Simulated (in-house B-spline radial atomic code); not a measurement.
Radial electron density of Hs VIII (Hs7+), [Rn] 5f14 6d1. Level of theory: scalar-relativistic (X2C) PBE0, spin-polarised, spherical fractional occupations, Fermi nucleus of rms radius 5.96664 fm; calculated with an all-electron radial atomic-structure program (B-spline basis).

Caution: exact exchange at fractional occupations of open shells leaves self-interaction of up to several eV.

One-electron X2C: radii and densities carry no picture-change correction, so inner-shell <1/r> comes out high (for 1s by about 2 % at Z = 33, 5 % at 54, 10 % at 75, 30 % at 118) and <r> low.

Columns: r (bohr), 4πr²n(r) (electrons per bohr), bar.

```
0.000185    19.21 ####
0.000231    24.55 #####
0.000287    30.77 ######
0.000358    38.32 ########
0.000446    47.21 #########
0.000555    57.61 ###########
0.000692    69.79 ##############
0.000862    83.67 #################
 0.00107    98.97 ####################
 0.00134    116.3 #######################
 0.00166    133.7 ###########################
 0.00207    151.5 ##############################
 0.00258    167.8 #################################
 0.00322    180.9 ####################################
 0.00401    188.5 #####################################
 0.00499      189 ######################################
 0.00622    181.6 ####################################
 0.00775    167.9 #################################
 0.00965    152.2 ##############################
   0.012    142.1 ############################
   0.015    145.4 #############################
  0.0186    165.5 #################################
  0.0232    196.9 #######################################
  0.0289    221.3 ############################################
   0.036    220.6 ############################################
  0.0449    195.2 #######################################
  0.0559    174.4 ###################################
  0.0696      187 #####################################
  0.0867    216.9 ###########################################
   0.108    212.2 ##########################################
   0.135    167.2 #################################
   0.168    147.4 #############################
   0.209      167 #################################
    0.26    157.2 ###############################
   0.324      102 ####################
   0.404    67.52 #############
   0.503    67.47 #############
   0.626    61.26 ############
    0.78    43.07 #########
   0.971     27.6 #####
    1.21    16.29 ###
    1.51    7.492 #
    1.88    2.412 
    2.34   0.5225 
    2.91  0.07577 
    3.63 0.006369 
    4.52 0.0002589 
    5.63 3.699e-06
```

On this grid the curve has 4 maxima, near 0.00499, 0.0289, 0.0867, 0.209 bohr.

The 6d up radial function P(r) = rR(r), positive near the nucleus:

| r (bohr) | P |
| --- | --- |
| 0.00401 | 0.001071 |
| 0.00622 | 0.003159 |
| 0.00965 | 0.009112 |
| 0.015 | 0.02513 |
| 0.0232 | 0.06269 |
| 0.036 | 0.1349 |
| 0.0559 | 0.2212 |
| 0.0867 | 0.2035 |
| 0.135 | -0.0631 |
| 0.209 | -0.3183 |
| 0.324 | 0.01772 |
| 0.503 | 0.4745 |
| 0.78 | -0.04443 |
| 1.21 | -0.841 |
| 1.88 | -0.7706 |
| 2.91 | -0.2326 |
| 4.52 | -0.01589 |

The run behind this took 0.76 s (wall time) on one thread (processor not recorded).
